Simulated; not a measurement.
Basis sets compared for Cr(C6H5SMe)(CO)3 (C₁₀H₈CrO₃S). Total charge 0; singlet. Geometry PBE-D4/def2-SVP. The program on 2 threads of AMD EPYC 7R13 on a shared host and a share (18 GiB) of an NVIDIA H100 80GB HBM3; times are rough, and most runs start from earlier orbitals.

```xyz
23

Cr    0.935   -0.185   -0.438
C    -0.704    0.675    0.839
S    -1.990    1.843    0.512
C    -3.180    0.885   -0.470
C     0.558    1.220    1.239
C     1.634    0.350    1.567
C     1.474   -1.063    1.523
C     0.235   -1.594    1.070
C    -0.860   -0.742    0.747
H    -3.958    1.612   -0.772
H    -3.661    0.081    0.121
H    -2.700    0.477   -1.380
H     0.702    2.309    1.248
H     2.608    0.781    1.837
H     2.317   -1.729    1.750
H     0.115   -2.682    0.959
H    -1.801   -1.182    0.396
C     1.103   -1.629   -1.544
O     1.208   -2.562   -2.242
C     2.568    0.381   -1.037
O     3.615    0.742   -1.409
C     0.154    0.719   -1.822
O    -0.373    1.293   -2.693
```

Single mean-field runs in def2-TZVP are fitted with def2-universal-jkfit. The restricted singlet is unstable towards broken spin symmetry in Hartree–Fock (as tested in another run); at PBE-D4/def2-SVP, PBE0-D4/def2-SVP, PBE0-D4/def2-TZVP this wasn't settled.

Binding counts from free atoms (Cr septet, C triplet, S triplet, H doublet, O triplet) in the same basis, without a counterpoise term.

```
           level  functions  energy (Eh)  HOMO (eV)  LUMO (eV)  binding per atom (eV)  wall time
 PBE-D4/def2-SVP        271   -2052.5534      -5.02      -1.87                   5.28      2.2 s
PBE0-D4/def2-SVP        271   -2052.5515      -6.06      -1.05                   5.03      2.2 s
```

Question: Estimate the rows for PBE-D4/def2-TZVP (with forces), PBE0-D4/def2-TZVP.

Answer: 
```tsv
level	functions	energy (Eh)	HOMO (eV)	LUMO (eV)	binding per atom (eV)	wall time
PBE-D4/def2-TZVP (with forces)	533	-2053.5189	-5.18	-2.05	5.20	3.1 s
PBE0-D4/def2-TZVP	533	-2053.5105	-6.15	-1.19	4.96	2.5 s
```
